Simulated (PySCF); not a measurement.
Isomers of C6H6BN3O2S, one conformer each; single-point electronic energies without zero-point terms and without any empirical dispersion term.

Computed with PySCF at PBE0/pcSseg-1, non-relativistic, each on one gas-phase PBE0-D3(BJ)/def2-SVP geometry that isn't relaxed in the solvent. The solvent is an IEF-PCM continuum (van der Waals radii × 1.2). Only the electrostatic response of the medium enters.

| isomer | relative energy, gas (kJ/mol) | dipole (D) |
| --- | --- | --- |
| `NC(=O)N1N=CC2=C(SC=C2)B1O` | 0.0 | 4.37 |
| `NC(=O)N1N=Cc2sccc2B1O` | 7.0 | 3.39 |

How do the relative energies look in acetonitrile (ε = 35.69)?

```json
{"isomer": "`NC(=O)N1N=CC2=C(SC=C2)B1O`", "relative energy, solvent (kJ/mol)": "0.0", "E(solvent) − E(gas) (kJ/mol)": "-38.8", "dipole in solvent (D)": "5.96"}
{"isomer": "`NC(=O)N1N=Cc2sccc2B1O`", "relative energy, solvent (kJ/mol)": "7.2", "E(solvent) − E(gas) (kJ/mol)": "-38.6", "dipole in solvent (D)": "4.67"}
```

The order is unchanged. Conformers: `[NH2:1][C:2](=[O:3])[N:4]1[N:5]=[CH:6][c:7]2[cH:8][cH:9][s:10][c:11]2[B:12]1[OH:13]` with H–N1–C2–O3 180° and -1°, N1–C2–N4–N5 0°, C11–B12–O13–H 180°; `[NH2:1][C:2](=[O:3])[N:4]1[N:5]=[CH:6][c:7]2[s:8][cH:9][cH:10][c:11]2[B:12]1[OH:13]` with H–N1–C2–O3 -2° and -179°, N1–C2–N4–N5 -1°, C11–B12–O13–H 180°. `NC(=O)N1N=CC2=C(SC=C2)B1O` gains most from the continuum, and it has the largest gas-phase dipole. The gains span 0.2 kJ/mol, the gas-phase energies 7.0 kJ/mol.

Cost: 4 timed runs behind this (PBE0/pcSseg-1 NMR shielding; inputs of 19 atoms) needed 69 s to 1.8 min of wall time each, on one thread of Arm Neoverse V1 or Intel Xeon 6975P-C. The hosts were shared, so the times are rough.
